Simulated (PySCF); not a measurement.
C₄HF₃.
SMILES: `C#CC(F)=C(F)F`

Computed, not measured: MP2 and CCSD/aug-cc-pVDZ in PySCF, restricted Hartree–Fock reference, 7 core orbitals frozen, non-relativistic, gas phase, PBE0-D3(BJ)/def2-SVP geometry.

E(HF) = -450.29935 Eh.

(1) How large is the problem?

(2) What are the MP2 and CCSD correlation energies?

(3) What is the T1 diagnostic?

(4) How does correlation change the dipole moment?

## Answers

(1) 170 basis functions and 52 electrons; 7 orbitals frozen, which leaves o = 19 correlated occupied and v = 144 virtual orbitals. That is o·v = 2736 singles and o·v(o·v + 1)/2 = 3744216 distinct closed-shell doubles amplitudes before symmetry; the costliest CCSD step grows as o²v⁴ = 1.6 × 10^11.

(2) MP2 -1.1167 Eh and CCSD -1.1363 Eh, which gives totals of -451.41608 and -451.43561 Eh. That is 0.814 eV for each correlated electron at CCSD (2983 kJ/mol in all, 0.252 % of the total energy); MP2 gives 98.3 % of the CCSD value.

(3) 0.0140, below the customary warning level of 0.02. It is the norm of the spatial-orbital singles amplitudes over the root of the number of correlated electrons, so the norm is 0.086.

(4) HF gives 1.65 D and CCSD (unrelaxed density) 1.49 D, a change of -0.16 D.

Connected triples and the basis-set limit are missing.

Cost: the PySCF run behind this (8 atoms in its input) took 15 min on one thread (processor not recorded).
